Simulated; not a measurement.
Calculated with an electronic-structure code (gas phase, PBE0-D4/def2-TZVP geometries, no zero-point term in ΔE). CBS: MP2 limit from def2 TZ/QZ plus the TZ coupled-cluster correction, frozen cores. For Ga outer-core shells are correlated without core-valence functions, which leaves a few kJ/mol of doubt a bond. Scalar relativity is left out up to krypton.

Consider the substitution at a C–C bond: `CC1CCCCC1` + `C[NH][GaH2]` → `C[N](C)[GaH2]` + `C1CCCCC1`.

```
        species  SCS-MP2/def2-TZVPP energy (Eh)
    `CC1CCCCC1`                      -274.56421
  `C[NH][GaH2]`                     -2019.71262
`C[N](C)[GaH2]`                     -2058.92664
     `C1CCCCC1`                      -235.32807
```

(1) Work out ΔE.

Largest T1 diagnostic among the species: 0.015.

## Answers

(1) ΔE = (-2058.92664) + (-235.32807) − (-274.56421) − (-2019.71262) = 0.02212 Eh = +58.1 kJ/mol. CCSD(T)/CBS gives +59.9 kJ/mol.

From PBE to PBE0 (25 % exact exchange), in def2-TZVPP and without D4, ΔE moves by +3.3 kJ/mol.

Wall times of runs on species here: PBE0-D4/def2-TZVP vibrational analysis (2 runs), 68 s to 2.8 min each. They ran on 4 threads of Arm Neoverse V1. Shared hosts; development build.
